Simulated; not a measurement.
Effect of the nuclear size on neutral radon, [Rn]. All-electron calculation, Dirac Kohn-Sham, relativistic LDA (MacDonald-Vosko exchange, VWN5 correlation), spin-unpolarised, spherical densities, finite nucleus; Fermi nuclear charge, rms radius 5.6915 fm. Program: a radial shooting solver on a logarithmic mesh with Libxc functionals. The rms radius is varied about that value; shifts are against it.

rms radius (fm)  total energy shift (eV)  density at nucleus (e/bohr^3)  1s1/2 shift (meV)  2s1/2 shift (meV)  5p1/2 shift (meV)  6s1/2 shift (meV)  6p1/2 shift (meV)  6p3/2 shift (meV)  7s1/2 (empty) shift (meV)
4.7353                             -61.9                      4.042e+06             -24200              -3830             -0.234              -7.98              0.191              0.538                     -0.623
5.5151                             -11.9                      3.755e+06              -4640               -734             -0.046              -1.53              0.037              0.103                     -0.119
5.6915                                 0                      3.698e+06              0.000              0.000              0.000              0.000              0.000              0.000                      0.000
5.9761                              19.5                      3.612e+06               7650               1210              0.078               2.52             -0.060             -0.170                      0.197
7.0688                              99.0                      3.329e+06              38800               6130              0.415               12.7             -0.302             -0.861                      0.995

Slopes of the eigenvalues against <r^2> in GHz/fm^2, as finite differences over the two radii next to the reference (eigenvalue slopes, not the field-shift constants of lines): 1s1/2 561000, 2s1/2 88700, 5p1/2 5.68, 6s1/2 185, 6p1/2 -4.41, 6p3/2 -12.5, 7s1/2 (empty) 14.4.

Cost: 5 timed runs behind this took 0.17 s of wall time each, on one thread of Arm Neoverse V2. The hosts were shared with other jobs.
